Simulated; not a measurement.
Relaxations of different proposals for one formula. TiH(OH)3. Multiplicity 1 throughout.

Level of theory: PBE0/def2-TZVP, restricted.

```tsv
	start	first stationary point	final structure	point group	ΔE (kcal/mol)
A	tetrahedral	first-order saddle (Cs; four-coordinate with largest angles of 116° and 116°; against the end: sorted bond angles differing by up to 20°)	same bonds, four-coordinate with largest angles of 117° and 115°; against G: sorted bond angles differing by up to 22°; H–O–Ti–O torsions 17/24/28/154/159/164° against 10/145°	C1	1.1
B	square planar, trans H/O, O/O	minimum	same bonds, four-coordinate with largest angles of 117° and 115°; against G: sorted bond angles differing by up to 23°; H–O–Ti–O torsions 17/25/28/154/159/164° against 10/145°	C1	1.1
C	square pyramidal with the centre at the apex	minimum	same bonds, four-coordinate with largest angles of 117° and 115°; against G: sorted bond angles differing by up to 22°; H–O–Ti–O torsions 17/24/28/154/159/164° against 10/145°	C1	1.1
D	trigonal monopyramidal, O at the apex	minimum	same bonds, four-coordinate with largest angles of 114° and 114°	C3	0.0
E	square planar, trans H/O, O/O	minimum	same bonds, four-coordinate with largest angles of 117° and 115°; against G: sorted bond angles differing by up to 22°; H–O–Ti–O torsions 17/24/28/154/159/163° against 10/145°	C1	1.1
F	square pyramidal with the centre at the apex	minimum	same bonds, four-coordinate with largest angles of 117° and 115°; against G: sorted bond angles differing by up to 22°; H–O–Ti–O torsions 17/25/28/154/159/163° against 10/145°	C1	1.1
G	seesaw, trans H/O	minimum	same bonds, four-coordinate with largest angles of 114° and 114°	C3	0.0
```

A symmetric start tends to keep its symmetry and may stop on a saddle point; such points were followed down their imaginary modes. ΔE is the electronic energy of the final structure above the lowest one found. Bonds are judged by distance (1.2 times the sum of covalent radii, 1.32 for bridging hydrogen, 1.5 where pieces are held stiffly; atoms across a flat four-ring of two O, N, S or halogen bridges, and doubly bridged s-block atoms, are not joined). These are local relaxations, not a global search.
